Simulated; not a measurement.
Reactions of CH3FOSeSi, SMILES `F[Si]1([SeH])CO1`.

Program: an electronic-structure code. Geometries: PBE0-D4/def2-TZVP. ΔE: electronic, gas phase. CCSD(T)/CBS adds triple-zeta CCSD(T) − MP2 to the extrapolated MP2 energy (def2 sets, frozen cores). This one scheme is used for every species, atoms too. Functionals use def2-TZVPP. No spin–orbit coupling; open shells (•) take unrestricted orbitals. Spin–orbit coupling would lower the free atoms: a little for C, F, O, Si; clearly for Se. Bonds to Se are less sure, by a few kJ/mol each and by 10 to 20 or more in all where they break to atoms, as the def2 sets lack core-valence functions. Scalar relativity is left out up to krypton. One conformer a species, not always the lowest.

```
                                            reaction  ωB97M-V (kJ/mol)  ωB97X-V (kJ/mol)  MP2/CBS(def2) (kJ/mol)  CCSD(T)/CBS(def2) (kJ/mol)
    `F[Si]1([SeH])CO1` + NH₃ → `N[Si]1(F)CO1` + H₂Se               -13               -13                      -5                          -9
`F[Si]1([SeH])CO1` → C• + F• + 3 H• + O• + Se• + Si•              2983              2994                    3093                        2996
 `F[Si]1([SeH])CO1` + CH₄ → `C[Si]1([SeH])CO1` + H–F               133               134                     126                         128
       `F[Si]1([SeH])CO1` + H₂ → `F[SiH]1CO1` + H₂Se                43                41                      56                          47
```

Largest T1 diagnostic: 0.013, for `F[SiH]1CO1`.

Wall times of runs on species here (2 to 11 atoms): PBE0-D4/def2-TZVPP single point (9 runs), 0.05 to 16 s each on 2 to 4 threads; PBE0-D4/def2-TZVP vibrational analysis (7 runs), 0.15 to 89 s each on 2 threads. They ran on various AMD EPYC, Arm Neoverse and Intel Xeon processors (where recorded). Some hosts were shared, so the times are rough. The program was a development build.
